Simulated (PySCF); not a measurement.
Isomers of C6H16OSi2, mass 160.074 u with the commonest isotopes. The calculation used PBE0/pcSseg-1 in PySCF (dipole) on a GFN2-xTB geometry, gas phase. One conformer each, none proved a minimum here; rigid rotors.

Question: Order these by rotational constant C, largest first.
A. `[CH3:1][CH:2]([CH3:3])[Si@@H:4]1[CH2:5][CH2:6][Si@H:7]([CH3:8])[O:9]1` with C1–C2–Si4–C5 170°, C2–Si4–C5–C6 -144°, Si4–C5–C6–Si7 30°, C5–C6–Si7–C8 94°, C6–Si7–O9–Si4 3°
B. `[CH3:1][Si:2]([CH3:3])([CH3:4])[O:5][Si:6]1([CH3:7])[CH2:8][CH2:9]1` with Si2–O5–Si6–C7 169°
C. `[CH3:1][CH2:2][SiH2:3][SiH2:4][C:5]([CH3:6])([CH3:7])[CH:8]=[O:9]` with C1–C2–Si3–Si4 178°, C2–Si3–Si4–C5 162°, Si3–Si4–C5–C6 170°, Si4–C5–C8–O9 -60°
D. `[CH3:1][CH2:2][Si:3]([CH3:4])([CH3:5])[O:6][SiH:7]1[CH2:8][CH2:9]1` with C1–C2–Si3–C4 -64°, C2–Si3–O6–Si7 168°, Si3–O6–Si7–C8 21°
E. `[CH3:1][CH:2]([CH3:3])[Si@H:4]([SiH3:5])[CH:6]1[CH2:7][O:8][CH2:9]1` with C1–C2–Si4–Si5 64°, C2–Si4–C6–C7 -24°
F. `[CH3:1]/[CH:2]=[C:3](\[O:4][SiH3:5])[C:6]([CH3:7])([CH3:8])[SiH3:9]` with C2–C3–O4–Si5 59°, C2–C3–C6–C7 17°
G. `[CH3:1][CH2:2][SiH2:3][C@@H:4]1[CH2:5][O:6][C@@H:7]([SiH3:8])[CH2:9]1` with C1–C2–Si3–C4 59°, C2–Si3–C4–C5 173°, Si3–C4–C5–O6 -162°, C4–C5–O6–C7 26°, C5–O6–C7–Si8 -125°, O6–C7–C9–C4 -21°

Answer: F (690.8 MHz), E (669.2 MHz), B (633.3 MHz), A (613.2 MHz), D (584.4 MHz), C (531.5 MHz), G (507.1 MHz).

Question: Order these by rotational constant A, largest first.
A. `[CH3:1][CH2:2][SiH2:3][C@@H:4]1[CH2:5][O:6][C@@H:7]([SiH3:8])[CH2:9]1` with C1–C2–Si3–C4 59°, C2–Si3–C4–C5 173°, Si3–C4–C5–O6 -162°, C4–C5–O6–C7 26°, C5–O6–C7–Si8 -125°, O6–C7–C9–C4 -21°
B. `[CH3:1]/[CH:2]=[C:3](\[O:4][SiH3:5])[C:6]([CH3:7])([CH3:8])[SiH3:9]` with C2–C3–O4–Si5 59°, C2–C3–C6–C7 17°
C. `[CH3:1][Si:2]([CH3:3])([CH3:4])[O:5][Si:6]1([CH3:7])[CH2:8][CH2:9]1` with Si2–O5–Si6–C7 169°
D. `[CH3:1][CH:2]([CH3:3])[Si@@H:4]1[CH2:5][CH2:6][Si@H:7]([CH3:8])[O:9]1` with C1–C2–Si4–C5 170°, C2–Si4–C5–C6 -144°, Si4–C5–C6–Si7 30°, C5–C6–Si7–C8 94°, C6–Si7–O9–Si4 3°
E. `[CH3:1][CH2:2][Si:3]([CH3:4])([CH3:5])[O:6][SiH:7]1[CH2:8][CH2:9]1` with C1–C2–Si3–C4 -64°, C2–Si3–O6–Si7 168°, Si3–O6–Si7–C8 21°
F. `[CH3:1][CH:2]([CH3:3])[Si@H:4]([SiH3:5])[CH:6]1[CH2:7][O:8][CH2:9]1` with C1–C2–Si4–Si5 64°, C2–Si4–C6–C7 -24°
G. `[CH3:1][CH2:2][SiH2:3][SiH2:4][C:5]([CH3:6])([CH3:7])[CH:8]=[O:9]` with C1–C2–Si3–Si4 178°, C2–Si3–Si4–C5 162°, Si3–Si4–C5–C6 170°, Si4–C5–C8–O9 -60°

Answer: G (2288 MHz), E (2207 MHz), D (2049 MHz), A (1918 MHz), C (1664 MHz), B (1401 MHz), F (1367 MHz).

Question: Order these by radius of gyration √(Σ m r²/M), smallest first.
A. `[CH3:1][CH2:2][SiH2:3][SiH2:4][C:5]([CH3:6])([CH3:7])[CH:8]=[O:9]` with C1–C2–Si3–Si4 178°, C2–Si3–Si4–C5 162°, Si3–Si4–C5–C6 170°, Si4–C5–C8–O9 -60°
B. `[CH3:1][CH2:2][Si:3]([CH3:4])([CH3:5])[O:6][SiH:7]1[CH2:8][CH2:9]1` with C1–C2–Si3–C4 -64°, C2–Si3–O6–Si7 168°, Si3–O6–Si7–C8 21°
C. `[CH3:1][CH:2]([CH3:3])[Si@@H:4]1[CH2:5][CH2:6][Si@H:7]([CH3:8])[O:9]1` with C1–C2–Si4–C5 170°, C2–Si4–C5–C6 -144°, Si4–C5–C6–Si7 30°, C5–C6–Si7–C8 94°, C6–Si7–O9–Si4 3°
D. `[CH3:1][CH2:2][SiH2:3][C@@H:4]1[CH2:5][O:6][C@@H:7]([SiH3:8])[CH2:9]1` with C1–C2–Si3–C4 59°, C2–Si3–C4–C5 173°, Si3–C4–C5–O6 -162°, C4–C5–O6–C7 26°, C5–O6–C7–Si8 -125°, O6–C7–C9–C4 -21°
E. `[CH3:1][CH:2]([CH3:3])[Si@H:4]([SiH3:5])[CH:6]1[CH2:7][O:8][CH2:9]1` with C1–C2–Si4–Si5 64°, C2–Si4–C6–C7 -24°
F. `[CH3:1]/[CH:2]=[C:3](\[O:4][SiH3:5])[C:6]([CH3:7])([CH3:8])[SiH3:9]` with C2–C3–O4–Si5 59°, C2–C3–C6–C7 17°

Answer: F (2.272 Å), E (2.304 Å), C (2.358 Å), B (2.464 Å), A (2.526 Å), D (2.558 Å).

```csv
SMILES,point group,Ia (u·Å²),Ib (u·Å²),Ic (u·Å²),κ,μa (D),μb (D),μc (D)
C/C=C(\O[SiH3])C(C)(C)[SiH3],C1,360.61,560.88,731.57,-0.41,0.69,0.77,0.88
CC[Si](C)(C)O[SiH]1CC1,C1,229.02,850.41,864.72,-0.99,0.61,0.47,0.04
CC[SiH2][SiH2]C(C)(C)C=O,C1,220.86,870.78,950.81,-0.94,1.50,1.79,0.18
CC[SiH2][C@@H]1CO[C@@H]([SiH3])C1,C1,263.47,835.23,996.53,-0.86,1.65,0.86,0.72
CC(C)[Si@@H]1CC[Si@H](C)O1,C1,246.60,709.76,824.12,-0.86,0.21,0.88,1.26
C[Si](C)(C)O[Si]1(C)CC1,C1,303.73,705.22,797.96,-0.84,0.51,0.35,0.08
CC(C)[Si@H]([SiH3])C1COC1,C1,369.76,575.21,755.23,-0.40,0.55,0.18,1.16
CC(C)(C)[C@@H]1C[SiH2]O[SiH2]1,C1,250.30,628.34,749.83,-0.81,1.75,1.17,0.12
```

Cost: 8 timed runs behind this (PBE0/pcSseg-1 NMR shielding; inputs of 25 atoms) took 53 s to 3.4 min of wall time each (median 87 s), on one thread of Arm Neoverse N1 or Intel Xeon at 2.5 GHz (where recorded). Some hosts were shared with other jobs.
